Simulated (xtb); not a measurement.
Sb(Cl)2(Me) (CH₃Cl₂Sb), SMILES [Cl][Sb]([Cl])[CH3]. All values are semi-empirical tight-binding results from xtb (GFN2-xTB unless named), good for trends rather than for accurate numbers. The structure is a stationary point at GFN2-xTB. The structure was generated by enumeration; whether it is a known compound was not checked.

The geometry has at least one imaginary mode, so it is a saddle point at that level.

For metal compounds this method's bond lengths and energies can be far off.

Computed properties:
The point group as xtb finds it comes out as Cs and the orbital gap comes out as 4.14 eV.
